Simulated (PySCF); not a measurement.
## How a change of structure moves an absorption spectrum

The calculation used PySCF, TDDFT CAM-B3LYP/def2-SVPD, vertical, gas phase, core orbitals frozen in the response. Geometries: PBE0-D3(BJ)/def2-SVP; one conformer of each isolated species. Triplets are in the Tamm–Dancoff approximation. 'Strongest' means the level of largest summed f among the lowest 15 singlets; it needn't be the same kind of state in each. Relativistic effects are left out although some hold elements past zinc.

Parent: `[Cl][Cu]<-[c-]1[nH]cc[nH+]1` (Cu(IH)Cl), with lowest singlet excitation energy 4.74 eV, HOMO–LUMO gap 8.08 eV, energy of the strongest computed level 5.06 eV, LUMO energy 0.32 eV, S1–T1 gap 0.41 eV. Its spectrum: 261 nm (f 0.026); 251 nm (f 0.000); 245 nm (f 0.150); 232 nm (f 0.000); 232 nm (f 0.003).

Shifts from the parent:

```
           change                        SMILES  Δ S1 (eV)  Δ gap (eV)  Δ strongest (eV)  Δ LUMO (eV)  Δ S1−T1 (eV)
  anion: Cl to SH   [SH][Cu]<-[c-]1[nH]cc[nH+]1      -0.67       -1.24             +0.65        +0.02         -0.36
anion: Cl to SeMe  C[Se][Cu]<-[c-]1[nH]cc[nH+]1      -1.29       -1.96             +0.31        -0.04         -0.31
  anion: Cl to OH   [OH][Cu]<-[c-]1[nH]cc[nH+]1      -0.40       -0.58             -0.44        +0.18         -0.06
```

Q: Predict the same shifts for this change: anion: Cl to CN (`N#[C][Cu]<-[c-]1[nH]cc[nH+]1`).

A: Δ lowest singlet excitation energy +0.02 eV, Δ HOMO–LUMO gap +0.26 eV, Δ energy of the strongest computed level +0.24 eV, Δ LUMO energy -0.32 eV, Δ S1–T1 gap +0.03 eV. Spectrum: 261 nm (f 0.037); 236 nm (f 0.000); 234 nm (f 0.158); 233 nm (f 0.009); 230 nm (f 0.004). S1 falls most with anion: Cl to SeMe (-1.29 eV), and none raises it by more than 0.03 eV. S1 is simply the lowest singlet of each species and needn't be the same kind of state throughout. Over these 4 changes the shifts of S1 and of the HOMO–LUMO gap correlate with r = 0.99.

Lowest levels of each derivative:
- `[SH][Cu]<-[c-]1[nH]cc[nH+]1`: 4.07 eV (f 0.001); 4.57 eV (f 0.030); 4.60 eV (f 0.055)
- `C[Se][Cu]<-[c-]1[nH]cc[nH+]1`: 3.45 eV (f 0.000); 4.12 eV (f 0.040); 4.31 eV (f 0.035)
- `N#[C][Cu]<-[c-]1[nH]cc[nH+]1`: 4.76 eV (f 0.037); 5.25 eV (f 0.000); 5.30 eV (f 0.158)
- `[OH][Cu]<-[c-]1[nH]cc[nH+]1`: 4.35 eV (f 0.021); 4.62 eV (f 0.126); 4.71 eV (f 0.019)

Time and hardware: 5 timed runs behind this (TDDFT CAM-B3LYP/def2-SVPD; inputs of 11 to 15 atoms) took 67 s to 10 min of wall time each (median 6.1 min), on one thread of various Arm Neoverse and Intel Xeon processors. The hosts were shared, so the times are rough.
